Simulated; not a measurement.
Ac87.375+, configuration 1s(up 1, down 0.625) (fractional occupations, a model configuration). Method: non-relativistic Kohn-Sham, LDA (Slater exchange, Perdew-Wang correlation), spin-polarised, spherical densities, point nucleus; relativity is left out, which matters for an element this heavy; computed with a radial shooting solver on a logarithmic mesh with Libxc functionals.

Normalised radial functions P(r) = r R(r), r in bohr:

r	1s up	1s down
0.0007654	1.1973	1.1968
0.000891	1.3784	1.3777
0.001037	1.5839	1.5832
0.001208	1.8162	1.8153
0.001406	2.0774	2.0764
0.001624	2.3531	2.3520
0.00189	2.6752	2.6739
0.0022	3.0295	3.0281
0.002562	3.4153	3.4137
0.002982	3.8300	3.8282
0.003472	4.2687	4.2667
0.004042	4.7238	4.7217
0.004705	5.1842	5.1819
0.005477	5.6346	5.6322
0.006377	6.0556	6.0531
0.007423	6.4233	6.4208
0.008642	6.7102	6.7078
0.009981	6.8806	6.8785
0.01162	6.9253	6.9235
0.01353	6.8061	6.8048
0.01575	6.5060	6.5053
0.01833	6.0216	6.0216
0.02134	5.3678	5.3686
0.02484	4.5803	4.5818
0.02892	3.7145	3.7164
0.03367	2.8391	2.8413
0.0392	2.0254	2.0277
0.04563	1.3336	1.3355
0.05312	0.7997	0.8013
0.06185	0.4302	0.4313

1s up: eigenvalue -106185 eV, 0 radial nodes, <r> = 0.0169 bohr, 90 % of the charge inside 0.0300 bohr. 1s down: eigenvalue -106061 eV, 0 radial nodes, <r> = 0.0169 bohr, 90 % of the charge inside 0.0300 bohr.

Time and hardware: the run behind this took 0.02 s on one thread (processor not recorded).
